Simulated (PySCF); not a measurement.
**Ds(99+): ionisation energy**

Ds(99+) [Ne] 3s1 (2S) → Ds(100+) [Ne] (1S), as a difference of total energies. All numbers are calculated (PySCF 2.14, the non-relativistic Hamiltonian (point nucleus), in an uncontracted even-tempered set (16 s from 44 bohr⁻², ratio 2.5; 10 p from 57 bohr⁻², ratio 2.5; 4 d from 200 bohr⁻², ratio 2.7; 4 f from 310 bohr⁻², ratio 2.7)). Correlated levels: outer shells: 1s2 frozen; virtual orbitals above 40 to 60 times the deepest correlated orbital energy dropped. The calculations carry no spin-orbit coupling.

```
                method  ionisation energy (eV)
                   UHF                 15759.7
                   LDA                 15764.0
                   PBE                 15771.6
                  PBE0                 15768.8
                r2SCAN                 15756.6
                  MN15                 15755.4
             BHandHLYP                 15766.2
    MP2 (outer shells)                 15760.4
SCS-MP2 (outer shells)                 15760.3
```

The gap to the reference is mostly relativistic.

For comparison: 19400 ± 500 eV (theoretical estimate listed by NIST; NIST Atomic Spectra Database, ionization energies).
